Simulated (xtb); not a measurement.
Harmonic IR lines of one isomer of CH8N2Si, unscaled. Computed with GFN2-xTB (xtb).

```json
[
 {"wavenumber (cm⁻¹)": "332", "relative intensity": "7.0"},
 {"wavenumber (cm⁻¹)": "489", "relative intensity": "27"},
 {"wavenumber (cm⁻¹)": "572", "relative intensity": "9.0"},
 {"wavenumber (cm⁻¹)": "602", "relative intensity": "17"},
 {"wavenumber (cm⁻¹)": "750", "relative intensity": "49"},
 {"wavenumber (cm⁻¹)": "804", "relative intensity": "32"},
 {"wavenumber (cm⁻¹)": "819", "relative intensity": "31"},
 {"wavenumber (cm⁻¹)": "835", "relative intensity": "100"},
 {"wavenumber (cm⁻¹)": "909", "relative intensity": "3.5"},
 {"wavenumber (cm⁻¹)": "969", "relative intensity": "37"},
 {"wavenumber (cm⁻¹)": "1094", "relative intensity": "20"},
 {"wavenumber (cm⁻¹)": "1113", "relative intensity": "39"},
 {"wavenumber (cm⁻¹)": "1119", "relative intensity": "3.1"},
 {"wavenumber (cm⁻¹)": "1371", "relative intensity": "20"},
 {"wavenumber (cm⁻¹)": "1572", "relative intensity": "7.5"},
 {"wavenumber (cm⁻¹)": "2173", "relative intensity": "88"},
 {"wavenumber (cm⁻¹)": "2257", "relative intensity": "53"},
 {"wavenumber (cm⁻¹)": "2271", "relative intensity": "75"},
 {"wavenumber (cm⁻¹)": "2870", "relative intensity": "19"},
 {"wavenumber (cm⁻¹)": "2977", "relative intensity": "9.5"}
]
```

Name which structure gives these lines.
A) `NC(N)[SiH3]`
B) `CN[SiH2]N`
C) `NC[SiH2]N`
D) `NCN[SiH3]`

D, `NCN[SiH3]`
